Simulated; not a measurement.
All-electron atom: neutral meitnerium in [Rn] 5f14 6d8 7s1 (a chosen configuration; the ground configuration is not known).

All-electron calculation, scalar-relativistic Kohn-Sham, PBE, spin-unpolarised, spherical densities, finite nucleus; Fermi nuclear charge, rms radius 6.02 fm (estimated from 0.836 A^(1/3) + 0.57 fm). Program: a radial shooting solver on a logarithmic mesh with Libxc functionals.

Energy parts (hartree):
part                        energy
total                  -43589.2408
kinetic                 56377.3560
electron-nucleus      -114999.0479
Hartree                 15680.1938
exchange-correlation     -647.7427

Orbitals (lengths in bohr, moments of r in powers of bohr; r(90%) holds 90 % of the orbital's charge):
orbital  occ.  eigenvalue (hartree)  r(90%)      <r^2>
1s          2             -6558.609  0.0196  0.0001548
2s          2             -1317.155  0.0685   0.002259
2p          6             -1008.874  0.0708   0.002286
3s          2             -350.0702   0.167    0.01464
3p          6             -267.4620   0.182    0.01721
3d         10             -214.2741   0.173    0.01464
4s          2             -98.18111   0.344    0.06555
4p          6             -71.41609   0.386    0.08170
4d         10             -51.15965   0.408    0.08812
4f         14             -31.91956   0.402    0.08039
5s          2             -24.53114   0.673     0.2561
5p          6             -15.70848   0.780     0.3404
5d         10              -8.44414   0.901     0.4425
6s          2              -4.06197    1.41      1.114
6p          6              -1.81175    1.81      1.790
5f         14              -1.78372    1.18     0.7054
7s          1              -0.27976    4.05      8.544
6d          8              -0.18578    3.19      4.965

The highest occupied level is 6d at -5.055 eV. The electron density at the nucleus is 3.075e+07 e/bohr^3 (large components only). The density falls to 0.001 e/bohr^3 at r = 4.52 bohr.

Cost: the calculation behind this took 0.21 s of wall time on one thread (processor not recorded).
